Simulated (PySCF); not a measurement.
PySCF input (PW6B95/def2-TZVPD):

```python
from pyscf import gto, scf, dft

mol = gto.M(
    atom='''
    F     0.53220193    0.61564674   -0.07009052
    H     0.09619833    0.17871984   -0.90952633
    H     0.26272477    0.23647941    0.86225648
    F    -0.09754500   -0.26290312    2.00853203
    H     0.23644486    0.05854649    2.82773869
    F    -0.46809945   -0.39142964   -1.93403716
    H    -0.29438533   -0.12557155   -2.82010798
    ''',
    basis='def2-tzvpd',
    charge=1,
    spin=0,
    verbose=4,
)

mf = dft.RKS(mol, xc='pw6b95').density_fit(auxbasis='def2-universal-jkfit')
mf.grids.level = 3
mf.conv_tol = 1e-9
mf.max_cycle = 100
mf.max_memory = 1500
mf.kernel()
if not mf.converged:
    mf = mf.newton()
    mf.kernel(mf.make_rdm1())
mf.analyze()
```

Output:

```
PySCF version 2.14.0

[INPUT] verbose = 4
[INPUT] num. atoms = 7
[INPUT] num. electrons = 30
[INPUT] charge = 1
[INPUT] spin (= nelec alpha-beta = 2S) = 0
[INPUT] symmetry False subgroup None
[INPUT] Mole.unit = angstrom
[INPUT] Symbol           X                Y                Z      unit          X                Y                Z       unit  Magmom
[INPUT]  1 F      0.532201930000   0.615646740000  -0.070090520000 AA    1.005715890665   1.163403728081  -0.132451886728 Bohr   0.0
[INPUT]  2 H      0.096198330000   0.178719840000  -0.909526330000 AA    0.181788497341   0.337731550626  -1.718755666781 Bohr   0.0
[INPUT]  3 H      0.262724770000   0.236479410000   0.862256480000 AA    0.496477861439   0.446881318999   1.629428596332 Bohr   0.0
[INPUT]  4 F     -0.097545000000  -0.262903120000   2.008532030000 AA   -0.184333334821  -0.496814894094   3.795575449117 Bohr   0.0
[INPUT]  5 H      0.236444860000   0.058546490000   2.827738690000 AA    0.446816028961   0.110636831655   5.343651675936 Bohr   0.0
[INPUT]  6 F     -0.468099450000  -0.391429640000  -1.934037160000 AA   -0.884579759560  -0.739694816637  -3.654800547132 Bohr   0.0
[INPUT]  7 H     -0.294385330000  -0.125571550000  -2.820107980000 AA   -0.556307648790  -0.237295838537  -5.329231723900 Bohr   0.0

nuclear repulsion = 83.6024431642403
number of shells = 62
number of NR pGTOs = 209
number of NR cGTOs = 156
basis = def2-tzvpd
ecp = {}

******** <class 'pyscf.df.df_jk.DFRKS'> ********
method = DFRKS
initial guess = minao
damping factor = 0
level_shift factor = 0
DIIS = <class 'pyscf.scf.diis.CDIIS'>
diis_start_cycle = 1
diis_space = 8
diis_damp = 0
SCF conv_tol = 1e-09
SCF conv_tol_grad = None
SCF max_cycles = 100
direct_scf = False
XC library pyscf.dft.libxc version 7.1.2
    S. Lehtola, C. Steigemann, M. J. T. Oliveira, and M. A. L. Marques,  SoftwareX 7, 1–5 (2018)
XC functionals = pw6b95
    Y. Zhao and D. G. Truhlar,  J. Phys. Chem. A 109, 5656 (2005)
radial grids:
    Treutler-Ahlrichs [JCP 102, 346 (1995); DOI:10.1063/1.469408] (M4) radial grids

becke partition: Becke, JCP 88, 2547 (1988); DOI:10.1063/1.454033
pruning grids: <function nwchem_prune>
grids dens level: 3
symmetrized grids: False
atomic radii adjust function: <function treutler_atomic_radii_adjust>
small_rho_cutoff = 0
Set gradient conv threshold to 3.16228e-05
Initial guess from minao.
tot grids = 82024
******** <class 'pyscf.df.df.DF'> ********
auxbasis = def2-universal-jkfit
init E= -302.388135219233
  HOMO = -0.52961008872739  LUMO = -0.0332887145651136  gap/eV = 13.50559
cycle= 1 E= -302.003075606784  delta_E= 0.385  |g|= 0.647  |ddm|= 1.27
  HOMO = -0.640664030718591  LUMO = -0.196463741746229  gap/eV = 12.08731
[...]
cycle= 8 E= -302.063571954122  delta_E= -1.34e-10  |g|= 5.79e-06  |ddm|= 2.26e-05
  HOMO = -0.714190158469617  LUMO = -0.200375492623424  gap/eV = 13.98161
Extra cycle  E= -302.063571954128  delta_E= -5.63e-12  |g|= 2.5e-06  |ddm|= 4.22e-06
converged SCF energy = -302.063571954128
**** SCF Summaries ****
Total Energy =                        -302.063571954127838
Nuclear Repulsion Energy =              83.602443164240341
One-electron Energy =                 -579.446580106947408
Two-electron Energy =                  193.780564988579215
Two-electron Coulomb Energy =          226.697944714323938
DFT Exchange-Correlation Energy =      -32.917379725744709
HOMO-LUMO gap [eV] =                    13.981609215078054
**** MO energy ****
MO #1   energy= -25.17583966194    occ= 2
MO #2   energy= -25.150220897642   occ= 2
MO #3   energy= -25.1502200352084  occ= 2
MO #4   energy= -1.5614734875716   occ= 2
MO #5   energy= -1.52369362340887  occ= 2
MO #6   energy= -1.51314242927194  occ= 2
MO #7   energy= -0.953522915806879 occ= 2
MO #8   energy= -0.885591405344918 occ= 2
MO #9   energy= -0.836106928293214 occ= 2
MO #10  energy= -0.78545919930627  occ= 2
MO #11  energy= -0.749047120941171 occ= 2
MO #12  energy= -0.730956813274906 occ= 2
MO #13  energy= -0.719430974085206 occ= 2
MO #14  energy= -0.718501096894069 occ= 2
MO #15  energy= -0.714190158469617 occ= 2
MO #16  energy= -0.200375492623424 occ= 0
MO #17  energy= -0.179126515264761 occ= 0
MO #18  energy= -0.109386521959307 occ= 0
MO #19  energy= -0.0919773541236113 occ= 0
MO #20  energy= -0.0904346235122096 occ= 0
MO #21  energy= -0.0542523718655261 occ= 0
MO #22  energy= -0.0442892298919714 occ= 0
MO #23  energy= -0.0307028640255286 occ= 0
MO #24  energy= -0.0129443781777705 occ= 0
MO #25  energy= -0.000670163795521331 occ= 0
MO #26  energy= 0.00160125656153502 occ= 0
MO #27  energy= 0.01998165745251   occ= 0
MO #28  energy= 0.0312846832482014 occ= 0
MO #29  energy= 0.0348141541538271 occ= 0
MO #30  energy= 0.0469297263282919 occ= 0
MO #31  energy= 0.0707027079128731 occ= 0
MO #32  energy= 0.0867214917101095 occ= 0
MO #33  energy= 0.098461848172691  occ= 0
MO #34  energy= 0.0994184018836619 occ= 0
MO #35  energy= 0.108591775940447  occ= 0
MO #36  energy= 0.115551215918362  occ= 0
MO #37  energy= 0.132326867543526  occ= 0
MO #38  energy= 0.139897319568789  occ= 0
MO #39  energy= 0.18012464985279   occ= 0
MO #40  energy= 0.189600146883825  occ= 0
MO #41  energy= 0.189848587916814  occ= 0
MO #42  energy= 0.26793602071537   occ= 0
MO #43  energy= 0.277459004792541  occ= 0
MO #44  energy= 0.306337986268465  occ= 0
MO #45  energy= 0.338643536800179  occ= 0
MO #46  energy= 0.353788901514881  occ= 0
MO #47  energy= 0.354836459376367  occ= 0
MO #48  energy= 0.366492538719099  occ= 0
MO #49  energy= 0.383297545877785  occ= 0
MO #50  energy= 0.406256641344593  occ= 0
MO #51  energy= 0.409247080016349  occ= 0
MO #52  energy= 0.409583421319579  occ= 0
MO #53  energy= 0.455800442158826  occ= 0
MO #54  energy= 0.474454488146035  occ= 0
MO #55  energy= 0.503896465690552  occ= 0
MO #56  energy= 0.52071297694984   occ= 0
MO #57  energy= 0.53593080875674   occ= 0
MO #58  energy= 0.558585561720176  occ= 0
MO #59  energy= 0.589426460497942  occ= 0
MO #60  energy= 0.600356488778717  occ= 0
MO #61  energy= 0.607425906017781  occ= 0
MO #62  energy= 0.625353327275186  occ= 0
MO #63  energy= 0.640455339608185  occ= 0
MO #64  energy= 0.652932046634185  occ= 0
MO #65  energy= 0.672780327162992  occ= 0
MO #66  energy= 0.735177202489758  occ= 0
MO #67  energy= 0.811297772556519  occ= 0
MO #68  energy= 0.818719837820673  occ= 0
MO #69  energy= 0.911908397078524  occ= 0
MO #70  energy= 0.939336425191455  occ= 0
MO #71  energy= 1.02300657174399   occ= 0
MO #72  energy= 1.04302096327332   occ= 0
MO #73  energy= 1.09514099496515   occ= 0
MO #74  energy= 1.14219746259242   occ= 0
MO #75  energy= 1.4682647786541    occ= 0
MO #76  energy= 1.52479672005604   occ= 0
MO #77  energy= 1.52815476028042   occ= 0
MO #78  energy= 1.59132796086746   occ= 0
MO #79  energy= 1.59721151237129   occ= 0
MO #80  energy= 1.64928468695569   occ= 0
MO #81  energy= 1.71363009040253   occ= 0
MO #82  energy= 1.77012186064514   occ= 0
MO #83  energy= 1.81627512843619   occ= 0
MO #84  energy= 1.8220678319132    occ= 0
MO #85  energy= 1.87817973923638   occ= 0
MO #86  energy= 1.88862944373524   occ= 0
MO #87  energy= 1.99373168325715   occ= 0
MO #88  energy= 2.00786376428527   occ= 0
MO #89  energy= 2.05886145594626   occ= 0
MO #90  energy= 2.14947855190562   occ= 0
MO #91  energy= 2.16034255456291   occ= 0
MO #92  energy= 2.20488764357333   occ= 0
MO #93  energy= 2.28913209473693   occ= 0
MO #94  energy= 2.34870119511931   occ= 0
MO #95  energy= 2.37575848787737   occ= 0
MO #96  energy= 2.45647111399303   occ= 0
MO #97  energy= 2.52270471611975   occ= 0
MO #98  energy= 2.62585482676197   occ= 0
MO #99  energy= 2.66790612958627   occ= 0
MO #100 energy= 2.70047944692545   occ= 0
MO #101 energy= 2.78097451768597   occ= 0
MO #102 energy= 2.85359210814984   occ= 0
MO #103 energy= 2.87480148209111   occ= 0
MO #104 energy= 2.96895718596162   occ= 0
MO #105 energy= 3.00815319036071   occ= 0
MO #106 energy= 3.09662432789933   occ= 0
MO #107 energy= 3.12970588291221   occ= 0
[...]
```
